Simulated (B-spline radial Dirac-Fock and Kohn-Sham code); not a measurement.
Method: Dirac-Fock (average of configuration) total-energy differences with a finite nucleus, the Breit interaction including its frequency dependence, and self-energy and vacuum-polarisation corrections. Computed with a radial B-spline solver. Free atoms and ions in their tabulated ground configurations, energies from the vacuum level.

**Question.** Order these levels by binding energy, lowest first.
A. Lu²⁺ 5p3/2
B. Tc⁴⁺ 4d
C. Hf⁺ 5p3/2
D. Sm³⁺ 4f
E. Ca³⁺ 3p
F. Tm⁺ 5p3/2

**Answer.** F (36.49 eV), D (38.48 eV), C (48.36 eV), A (52.35 eV), B (55.30 eV), E (67.05 eV).

**Question.** Order these levels by binding energy, lowest first.
A. Pt²⁺ 4p3/2
B. Hs⁺ 4f7/2
C. Ac⁵⁺ 4f7/2
D. Sg⁺ 4f5/2
E. Ra⁷⁺ 4f5/2
F. Fe⁴⁺ 2s

**Answer.** C (367.2 eV), E (378.9 eV), A (555.4 eV), D (804.0 eV), B (853.2 eV), F (930.6 eV).

**Question.** Order these levels by binding energy, lowest first.
A. Eu⁶⁺ 3p3/2
B. La²⁺ 3p1/2
C. Bk³⁺ 4d3/2
D. Rf⁴⁺ 4d3/2
E. Th 4s
F. Sg⁶⁺ 4d3/2

**Answer.** C (995.6 eV), B (1235.4 eV), D (1288.5 eV), E (1344.9 eV), F (1418.6 eV), A (1584.0 eV).

**Question.** Order these levels by binding energy, lowest first.
A. Bk⁶⁺ 4d3/2
B. Pu⁴⁺ 4d3/2
C. Tm⁴⁺ 4s
D. At⁷⁺ 4d5/2
E. Rf³⁺ 5p1/2
F. Pd⁺ 3p3/2

**Answer.** E (488.9 eV), C (536.9 eV), F (553.1 eV), D (601.1 eV), B (904.3 eV), A (1056.6 eV).
